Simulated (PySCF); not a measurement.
Predicted microwave data (PBE0-D3(BJ)/def2-SVP geometry optimisation, gas phase in PySCF 2.14.0) for one isomer of C3H6ClFSi:

| Quantity | Value |
| --- | --- |
| Rotational constants | A = 2377, B = 1874, C = 1536 MHz |
| Dipole components | \|μa\| = 2.14 D, \|μb\| = 0.13 D, \|μc\| = 1.54 D |
| Inertial defect | -153.32 u·Å² |
| κ | -0.20 |

Problem. Which structure is it? (One computed conformer of each.)
A. `[CH2:1]=[CH:2][Si@:3]([CH3:4])([F:5])[Cl:6]` with C1–C2–Si3–C4 -57°
B. `F[Si]1(Cl)CCC1`

Solution. A. It is C=C[Si@](C)(F)Cl, an asymmetric top, point group C1. The candidates at the same level (rigid rotor, commonest isotopes):

```tsv
SMILES	A (MHz)	B (MHz)	C (MHz)	μa (D)	μb (D)	μc (D)	Δ (u·Å²)	point group	rotor
C=C[Si@](C)(F)Cl	2377	1874	1536	2.14	0.13	1.54	-153.32	C1	asymmetric top
F[Si]1(Cl)CCC1	3425	1743	1500	2.12	1.07	0.00	-100.68	Cs	asymmetric top
```

`F[Si]1(Cl)CCC1` has A 44 % too high. No structure here is proved a minimum.

Run times: of two timed runs behind this (PBE0-D3(BJ)/def2-SVP geometry optimisation; inputs of 12 atoms), the shorter took 31 s of wall time and the longer 61 s, on one thread of Arm Neoverse V1 or Arm Neoverse V2. The hosts were shared, so the times are rough.
